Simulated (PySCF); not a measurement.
A survey of $^{17}$O NMR shifts

A single conformation, in vacuum, averaged over atoms made equivalent by symmetry, fast rotation or ring inversion, non-relativistic Hamiltonian. GFN2-xTB structure; shielding tensors at PBE0/pcSseg-1 (GIAO); PySCF 2.14.0 with density-fitted response routines.

Shieldings were converted by a linear fit to measured shifts: $^{17}$O: δ = 266.70 − 0.911σ (rms 10.7 ppm, 155 shifts, 12.2 ppm with the 3 outliers that the fit left out vs liquid water, solution or neat liquid). A few per cent of atoms miss by over 2 rms, more outside the fitted compound classes.

Q: Give the $^{17}$O shifts of `CCC(=C=O)C[SiH2]OC`, `C#CC[SiH2]O[C@@H](C)CO`, `CCO[C@@H]1C[C@]1([SiH3])C=O`, `CC(=O)[C@@]1(C)C[C@@H]1O[SiH3]`, `C=CO[C@@H]1COCC[SiH2]1`, `CC(C=O)(C=O)CC[SiH3]`, `CO[C@@H](CCl)[Si](Cl)(Cl)Cl`, `CC(C)=C(C)[SiH2]OC=O`, `O=C=C(C=O)S[SiH3]`.

A: 
| compound | environment | δ (ppm) |
| --- | --- | --- |
| [CH3:1][CH2:2][C:3](=[C:4]=[O:5])[CH2:6][SiH2:7][O:8][CH3:9] | O5: carbonyl oxygen | 327.3 |
| [CH3:1][CH2:2][C:3](=[C:4]=[O:5])[CH2:6][SiH2:7][O:8][CH3:9] | O8: oxygen bonded to C, Si | -44.3 |
| [CH:1]#[C:2][CH2:3][SiH2:4][O:5][C@@H:6]([CH3:7])[CH2:8][OH:9] | O5: oxygen bonded to C, Si | -7.6 |
| [CH:1]#[C:2][CH2:3][SiH2:4][O:5][C@@H:6]([CH3:7])[CH2:8][OH:9] | O9: alcohol oxygen | -31.9 |
| [CH3:1][CH2:2][O:3][C@@H:4]1[CH2:5][C@:6]1([SiH3:7])[CH:8]=[O:9] | O9: aldehyde oxygen | 585.6 |
| [CH3:1][CH2:2][O:3][C@@H:4]1[CH2:5][C@:6]1([SiH3:7])[CH:8]=[O:9] | O3: ether oxygen | 12.4 |
| [CH3:1][C:2](=[O:3])[C@@:4]1([CH3:5])[CH2:6][C@@H:7]1[O:8][SiH3:9] | O3: ketone oxygen | 531.3 |
| [CH3:1][C:2](=[O:3])[C@@:4]1([CH3:5])[CH2:6][C@@H:7]1[O:8][SiH3:9] | O8: oxygen bonded to C, Si | -17.0 |
| [CH2:1]=[CH:2][O:3][C@@H:4]1[CH2:5][O:6][CH2:7][CH2:8][SiH2:9]1 | O3: ether oxygen | 86.8 |
| [CH2:1]=[CH:2][O:3][C@@H:4]1[CH2:5][O:6][CH2:7][CH2:8][SiH2:9]1 | O6: ether oxygen | 6.1 |
| CC(C=O)(C=O)CC[SiH3] | aldehyde oxygen (×2) | 605.5 |
| CO[C@@H](CCl)[Si](Cl)(Cl)Cl | ether oxygen | -7.4 |
| [CH3:1][C:2]([CH3:3])=[C:4]([CH3:5])[SiH2:6][O:7][CH:8]=[O:9] | O9: carbonyl oxygen | 382.8 |
| [CH3:1][C:2]([CH3:3])=[C:4]([CH3:5])[SiH2:6][O:7][CH:8]=[O:9] | O7: oxygen bonded to C, Si | 142.9 |
| [O:1]=[C:2]=[C:3]([CH:4]=[O:5])[S:6][SiH3:7] | O5: aldehyde oxygen | 472.3 |
| [O:1]=[C:2]=[C:3]([CH:4]=[O:5])[S:6][SiH3:7] | O1: carbonyl oxygen | 335.5 |

Time and hardware: 9 timed runs behind this (PBE0/pcSseg-1 NMR shielding; inputs of 11 to 21 atoms) needed 21 s to 1.7 min of wall time each (median 86 s), on one thread of Arm Neoverse N1 or Arm Neoverse V1. The hosts were shared, so the times are rough.
